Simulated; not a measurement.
Species: the niobium ion Nb3+. Configuration: [Kr] 4d2.

All-electron calculation, Dirac Kohn-Sham, SOGGA, spin-unpolarised, spherical densities, finite nucleus; open shells fill j = l - 1/2 first; Fermi nuclear charge, rms radius 4.324 fm. Program: a radial shooting solver on a logarithmic mesh with Libxc functionals.

Energy parts (hartree):
total: -3815.99632
kinetic: 3950.03806
electron-nucleus: -9175.37988
Hartree: 1524.91173
exchange-correlation: -115.56623

Orbitals (lengths in bohr, moments of r in powers of bohr; r(90%) holds 90 % of the orbital's charge):
| orbital | occ. | eigenvalue (hartree) | r(90%) |
|---|---|---|---|
| 1s1/2 | 2 | -691.5553 | 0.0647 |
| 2s1/2 | 2 | -97.70698 | 0.244 |
| 2p1/2 | 2 | -89.77946 | 0.220 |
| 2p3/2 | 4 | -86.26325 | 0.226 |
| 3s1/2 | 2 | -17.24663 | 0.656 |
| 3p1/2 | 2 | -14.26169 | 0.665 |
| 3p3/2 | 4 | -13.69167 | 0.680 |
| 3d3/2 | 4 | -8.41596 | 0.691 |
| 3d5/2 | 6 | -8.30978 | 0.696 |
| 4s1/2 | 2 | -3.25877 | 1.67 |
| 4p1/2 | 2 | -2.42240 | 1.85 |
| 4p3/2 | 4 | -2.34161 | 1.89 |
| 4d3/2 | 2 | -1.12306 | 2.63 |
| 4d5/2 | 0 | -1.11443 | 2.65 |
| 5s1/2 | 0 | -0.92902 | 4.00 |
| 5p1/2 | 0 | -0.72945 | 4.60 |
| 5p3/2 | 0 | -0.71635 | 4.67 |

The highest occupied level is 4d3/2 at -30.560 eV. The electron density at the nucleus is 8.235e+04 e/bohr^3. Summed over all electrons, <r^2> = 25.18 bohr^2, which gives a Langevin (diamagnetic) susceptibility term of -19.9 x 10^-6 cm^3/mol.

Run time: the run behind this took 0.17 s of wall time on one thread (processor not recorded).
